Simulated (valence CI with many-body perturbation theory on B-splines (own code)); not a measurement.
## Ts³⁶⁺: electric-dipole lines

Level of theory: valence CI with perturbative core correlation (CI+MBPT): three valence electrons over a frozen Dirac-Fock core [Xe] 4f14 5d10, a basis of 7 s, 7 p, 7 d, 7 f, 4 g, 2 h functions for each j, with the one-electron correlation potential Σ1, the two-electron term Σ2, the three-electron term Σ3, Breit, model QED; selected CI, second order for the rest, scaled by the run's own slope (own B-spline code, finite nucleus).

No measured spectrum was set against this ion. As an estimate, large intervals hold to a few tenths of a per cent, small ones and those within an open d or f shell to about a per cent. Excitations out of the core, of the other parity, are not computed and may begin above about 180 eV (a cautious bound); beyond it only levels of the ground parity were kept, without lifetimes. The start configuration was taken from a lighter ion of the sequence.

Lines 1 to 50 of 586 in falling wavelength, among levels below 1453200 cm⁻¹, chosen from the strongest by gf and those to the six lowest levels. Wavelengths and rates use the calculated energies. Electric multipoles are in the length gauge, E1 and E2 with the static RPA response of the core. Weak lines are less certain than strong ones. Lines between different terms over intervals too small for the method are left out, as are lines whose strength nearly cancels.

Levels are named by their leading jj configuration (3d3/2^4 stands for four electrons in 3d with j = 3/2), which in mixed levels can hold well under half, so a name can repeat and another be missing. Letters in brackets count levels of one name in rising energy.

```
λ vac (Å)                        Upper                       Lower   A (s⁻¹)  S (a.u.)
    883.5           (5f5/2^2 6s) J=7/2   (5f5/2^2 5f7/2) J=5/2 [a]  2.26e+02  6.16e-07
    808.0           (5f5/2^2 6s) J=7/2   (5f5/2^2 5f7/2) J=9/2 [a]  7.00e+03  1.46e-05
    753.0           (5f5/2^2 6s) J=3/2   (5f5/2^2 5f7/2) J=5/2 [a]  4.43e+03  3.74e-06
    742.0           (5f5/2^2 6s) J=9/2   (5f5/2^2 5f7/2) J=9/2 [a]  3.38e+03  6.81e-06
    710.7           (5f5/2^2 6s) J=5/2   (5f5/2^2 5f7/2) J=5/2 [a]  5.53e+04  5.87e-05
    662.4           (5f5/2^2 6s) J=9/2  (5f5/2^2 5f7/2) J=11/2 [a]  4.40e+02  6.31e-07
    557.0           (5f5/2^2 6s) J=7/2             (5f5/2^3) J=5/2  1.96e+02  1.34e-07
    502.1           (5f5/2^2 6s) J=3/2             (5f5/2^3) J=5/2  4.24e+05  1.06e-04
    482.9           (5f5/2^2 6s) J=5/2             (5f5/2^3) J=5/2  6.55e+04  2.18e-05
    455.7           (5f5/2^2 6s) J=3/2             (5f5/2^3) J=3/2  6.56e+05  1.22e-04
    455.7   (5f5/2 5f7/2 6s) J=7/2 [a]   (5f5/2^2 5f7/2) J=5/2 [a]  1.52e+05  5.67e-05
    446.3  (5f5/2 5f7/2 6s) J=11/2 [a]   (5f5/2^2 5f7/2) J=9/2 [a]  1.44e+04  7.56e-06
    441.3   (5f5/2 5f7/2 6s) J=9/2 [a]   (5f5/2^2 5f7/2) J=9/2 [a]  3.54e+01  1.50e-08
    439.8           (5f5/2^2 6s) J=5/2             (5f5/2^3) J=3/2  1.63e+06  4.11e-04
    436.8   (5f5/2 5f7/2 6s) J=5/2 [a]   (5f5/2^2 5f7/2) J=5/2 [a]  1.19e+05  2.93e-05
    435.5           (5f5/2^2 6s) J=7/2             (5f5/2^3) J=9/2  4.72e+04  1.54e-05
    434.7   (5f5/2 5f7/2 6s) J=7/2 [a]   (5f5/2^2 5f7/2) J=9/2 [a]  8.93e+04  2.90e-05
    427.1   (5f5/2 5f7/2 6s) J=7/2 [b]   (5f5/2^2 5f7/2) J=5/2 [a]  1.81e+05  5.55e-05
    418.3   (5f5/2 5f7/2 6s) J=9/2 [b]   (5f5/2^2 5f7/2) J=9/2 [a]  2.30e+05  8.29e-05
    416.2  (5f5/2 5f7/2 6s) J=11/2 [a]  (5f5/2^2 5f7/2) J=11/2 [a]  9.06e+04  3.87e-05
    415.5           (5f5/2^2 6s) J=9/2             (5f5/2^3) J=9/2  2.04e+05  7.21e-05
    411.9   (5f5/2 5f7/2 6s) J=9/2 [a]  (5f5/2^2 5f7/2) J=11/2 [a]  1.33e+05  4.57e-05
    408.7   (5f5/2 5f7/2 6s) J=7/2 [b]   (5f5/2^2 5f7/2) J=9/2 [a]  5.51e+05  1.49e-04
    398.9   (5f5/2 5f7/2 6s) J=3/2 [a]   (5f5/2^2 5f7/2) J=5/2 [a]  2.41e+04  3.03e-06
    398.7   (5f5/2 5f7/2 6s) J=5/2 [b]   (5f5/2^2 5f7/2) J=5/2 [a]  2.79e+04  5.24e-06
    391.8   (5f5/2 5f7/2 6s) J=9/2 [b]  (5f5/2^2 5f7/2) J=11/2 [a]  7.02e+03  2.08e-06
    377.9   (5f5/2 5f7/2 6s) J=3/2 [b]   (5f5/2^2 5f7/2) J=5/2 [a]  8.67e+04  9.24e-06
    375.4  (5f5/2 5f7/2 6s) J=11/2 [b]   (5f5/2^2 5f7/2) J=9/2 [a]  2.59e+04  8.10e-06
    364.9           (5f5/2^2 6s) J=1/2             (5f5/2^3) J=3/2  1.43e+05  6.84e-06
    363.3      (5f5/2 5f7/2 6s) J=13/2  (5f5/2^2 5f7/2) J=11/2 [a]  4.55e+04  1.51e-05
    353.9  (5f5/2 5f7/2 6s) J=11/2 [b]  (5f5/2^2 5f7/2) J=11/2 [a]  4.60e+04  1.21e-05
    349.9   (5f5/2 5f7/2 6s) J=7/2 [a]             (5f5/2^3) J=5/2  1.53e+03  2.58e-07
    338.6   (5f5/2 5f7/2 6s) J=5/2 [a]             (5f5/2^3) J=5/2  2.29e+04  2.63e-06
    332.8   (5f5/2 5f7/2 6s) J=7/2 [b]             (5f5/2^3) J=5/2  1.65e+05  2.41e-05
    316.9   (5f5/2 5f7/2 6s) J=5/2 [a]             (5f5/2^3) J=3/2  4.21e+05  3.97e-05
    315.4   (5f5/2 5f7/2 6s) J=3/2 [a]             (5f5/2^3) J=5/2  7.42e+05  4.60e-05
    315.3   (5f5/2 5f7/2 6s) J=5/2 [b]             (5f5/2^3) J=5/2  1.70e+05  1.58e-05
    303.1  (5f5/2 5f7/2 6s) J=11/2 [a]             (5f5/2^3) J=9/2  2.98e+04  4.92e-06
    302.2   (5f5/2 5f7/2 6s) J=3/2 [b]             (5f5/2^3) J=5/2  9.96e+05  5.42e-05
    300.8   (5f5/2 5f7/2 6s) J=9/2 [a]             (5f5/2^3) J=9/2  9.03e+03  1.21e-06
    299.3           (5f7/2^2 6s) J=9/2   (5f5/2^2 5f7/2) J=9/2 [a]  4.18e+05  5.53e-05
    297.8           (5f7/2^2 6s) J=7/2   (5f5/2^2 5f7/2) J=5/2 [a]  6.18e+04  6.44e-06
    297.7   (5f5/2 5f7/2 6s) J=7/2 [a]             (5f5/2^3) J=9/2  3.49e+05  3.63e-05
    296.4   (5f5/2 5f7/2 6s) J=3/2 [a]             (5f5/2^3) J=3/2  5.10e+04  2.62e-06
    296.3   (5f5/2 5f7/2 6s) J=5/2 [b]             (5f5/2^3) J=3/2  1.51e+03  1.16e-07
    291.3        (5f5/2^2 6p1/2) J=9/2  (5f5/2 5f7/2 6s) J=7/2 [b]  1.31e+07  1.60e-03
    289.9   (5f5/2 5f7/2 6s) J=9/2 [b]             (5f5/2^3) J=9/2  1.04e+06  1.25e-04
    289.5          (5f7/2^2 6s) J=11/2   (5f5/2^2 5f7/2) J=9/2 [a]  1.60e+04  2.30e-06
    288.7           (5f7/2^2 6s) J=7/2   (5f5/2^2 5f7/2) J=9/2 [a]  1.23e+06  1.16e-04
    287.8          (5f7/2^2 6s) J=13/2  (5f5/2^2 5f7/2) J=11/2 [a]  4.55e+03  7.49e-07
```

Time and hardware: the calculation behind this took 1.7 min on one thread of Intel Xeon at 2.3 GHz. The host was shared, so the time is rough.
